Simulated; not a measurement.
[ReH9]2- (ReH₉²⁻). The state is a singlet with charge -2. Geometry relaxed at B3LYP-D4/def2-TZVPD.

```xyz
10

Re    0.0000    0.0000    0.0004
H    -1.4695   -0.2575    0.7964
H     0.0852   -0.0663   -1.6845
H     1.3829    0.3249    0.9178
H     0.1843   -1.1655    1.2623
H    -0.3059    1.2601    1.1421
H    -0.7655   -1.4320   -0.5935
H    -1.2489    0.9603   -0.7121
H     1.3105   -1.0082   -0.5052
H     0.8271    1.3842   -0.6237
```

In the def2 sets Re takes a core potential; there is no spin–orbit coupling. A multiply charged anion in the gas phase is held together partly by the finite basis. Removing one electron lowers the energy by 0.59 eV at PBE0-D4/def2-TZVPD, so it isn't bound. The relaxation made no stability test and no search for a lower SCF solution.

Question: Estimate the harmonic wavenumbers at RKS B3LYP-D4/def2-TZVPD (unscaled). Is this a minimum?

Answer: 294, 358, 675, 677, 693, 762, 785, 795, 862, 896, 951, 973, 976, 992, 993, 1711, 1721, 1723, 1766, 1771, 1817, 1902, 1908, 1969 cm⁻¹. Yes, no mode is imaginary beyond noise. Zero-point energy 167.3 kJ/mol. It took 50 s on 4 threads of Arm Neoverse V1 on a shared host.
